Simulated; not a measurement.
Dispersion coefficients C6 (hartree bohr^6) between ground-configuration atoms and ions, from the Casimir-Polder integral (3/pi) of alpha_A(iw) alpha_B(iw). Calculated with a radial shooting solver on a logarithmic mesh with Libxc functionals: non-relativistic Kohn-Sham, LDA (Slater exchange, Perdew-Wang correlation), spin-unpolarised, spherical densities, point nucleus. Response by self-consistent Sternheimer equations with the Hartree and adiabatic LDA kernel.

\begin{tabular}{lrrrrrrrr}
C6 & Ne & Mg2+ & Al3+ & Si4+ & P5+ & S6+ & Cl7+ & Ar8+ \\ \hline
Ne & 7.396 &  &  &  &  &  &  &  \\
Mg2+ & 1.944 & 0.6243 &  &  &  &  &  &  \\
Al3+ & 1.181 & 0.4030 & 0.2659 &  &  &  &  &  \\
Si4+ & 0.7637 & 0.2729 & 0.1834 & 0.1285 &  &  &  &  \\
P5+ & 0.5175 & 0.1918 & 0.1308 & 0.09287 & 0.06792 &  &  &  \\
S6+ & 0.3638 & 0.1388 & 0.09588 & 0.06885 & 0.05087 & 0.03845 &  &  \\
Cl7+ & 0.2636 & 0.1030 & 0.07187 & 0.05212 & 0.03886 & 0.02961 & 0.02298 &  \\
Ar8+ & 0.1957 & 0.07797 & 0.05492 & 0.04016 & 0.03019 & 0.02317 & 0.01810 & 0.01435 \\
\end{tabular}

Static polarisabilities (bohr^3): Ne ([Ne]) 3.052, Mg2+ ([Ne]) 0.5136, Al3+ ([Ne]) 0.2834, Si4+ ([Ne]) 0.1716, P5+ ([Ne]) 0.1109, S6+ ([Ne]) 0.07518, Cl7+ ([Ne]) 0.05295, Ar8+ ([Ne]) 0.03846. The combination rule 2 Ca Cb / ((alpha_b/alpha_a) Ca + (alpha_a/alpha_b) Cb) gives 0.1887 for Mg2+-P5+, against 0.1918 from the integral.

Timing: 8 timed runs behind this needed 0.13 to 0.15 s of wall time each (median 0.14 s), on one thread (processor not recorded).
